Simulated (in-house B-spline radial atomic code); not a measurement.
Radial electron density of the rutherfordium ion Rf⁵⁺, [Rn] 5f13. Method: scalar-relativistic (X2C) AM05, spin-polarised, spherical fractional occupations, Fermi nucleus of rms radius 5.95324 fm. Calculated with a radial B-spline atomic code at the basis-set limit.

One-electron X2C: radii and densities carry no picture-change correction, so inner-shell <1/r> comes out high (for 1s by about 2 % at Z = 33, 5 % at 54, 10 % at 75, 30 % at 118) and <r> low.

Columns: r (bohr), 4πr²n(r) (electrons per bohr), bar.

```
0.000192    14.35 ###
0.000239    18.43 ####
0.000296    23.26 #####
0.000367    29.13 ######
0.000455    36.18 #######
0.000565    44.67 #########
0.000701    54.67 ###########
0.000869     66.3 ##############
 0.00108     79.8 ################
 0.00134    94.81 ####################
 0.00166      111 #######################
 0.00206    127.9 ##########################
 0.00255    144.3 ##############################
 0.00317    159.1 #################################
 0.00393      170 ###################################
 0.00488    175.4 ####################################
 0.00605    173.7 ####################################
  0.0075    165.1 ##################################
 0.00931    151.7 ###############################
  0.0115    139.4 #############################
  0.0143      135 ############################
  0.0178    145.7 ##############################
   0.022    170.3 ###################################
  0.0273      199 #########################################
  0.0339    213.2 ############################################
  0.0421    201.2 ##########################################
  0.0522    175.4 ####################################
  0.0647    166.8 ##################################
  0.0803    189.1 #######################################
  0.0996      209 ###########################################
   0.124    185.6 ######################################
   0.153    144.8 ##############################
    0.19    140.6 #############################
   0.236    158.3 #################################
   0.293    134.6 ############################
   0.363    83.24 #################
    0.45    59.57 ############
   0.559     59.4 ############
   0.693    51.04 ###########
    0.86    35.51 #######
    1.07    23.22 #####
    1.32     14.3 ###
    1.64    6.781 #
    2.04    2.159 
    2.53   0.4271 
    3.13  0.04805 
    3.89 0.002467 
    4.82 5.435e-05
```

On this grid the curve has 4 maxima, near 0.00488, 0.0339, 0.0996, 0.236 bohr.

The 6p up radial function P(r) = rR(r), positive near the nucleus:

```json
{"r (bohr)": "0.000239", "P": "0.001077"}
{"r (bohr)": "0.000367", "P": "0.001853"}
{"r (bohr)": "0.000565", "P": "0.003187"}
{"r (bohr)": "0.000869", "P": "0.005517"}
{"r (bohr)": "0.00134", "P": "0.009697"}
{"r (bohr)": "0.00206", "P": "0.01713"}
{"r (bohr)": "0.00317", "P": "0.03037"}
{"r (bohr)": "0.00488", "P": "0.05323"}
{"r (bohr)": "0.0075", "P": "0.09004"}
{"r (bohr)": "0.0115", "P": "0.1418"}
{"r (bohr)": "0.0178", "P": "0.1968"}
{"r (bohr)": "0.0273", "P": "0.2058"}
{"r (bohr)": "0.0421", "P": "0.08947"}
{"r (bohr)": "0.0647", "P": "-0.1573"}
{"r (bohr)": "0.0996", "P": "-0.2674"}
{"r (bohr)": "0.153", "P": "0.08907"}
{"r (bohr)": "0.236", "P": "0.371"}
{"r (bohr)": "0.363", "P": "-0.2309"}
{"r (bohr)": "0.559", "P": "-0.4659"}
{"r (bohr)": "0.86", "P": "0.5343"}
{"r (bohr)": "1.32", "P": "1.016"}
{"r (bohr)": "2.04", "P": "0.4965"}
{"r (bohr)": "3.13", "P": "0.0776"}
{"r (bohr)": "4.82", "P": "0.002506"}
```

Cost: the calculation behind this took 0.29 s of wall time on one thread (processor not recorded).
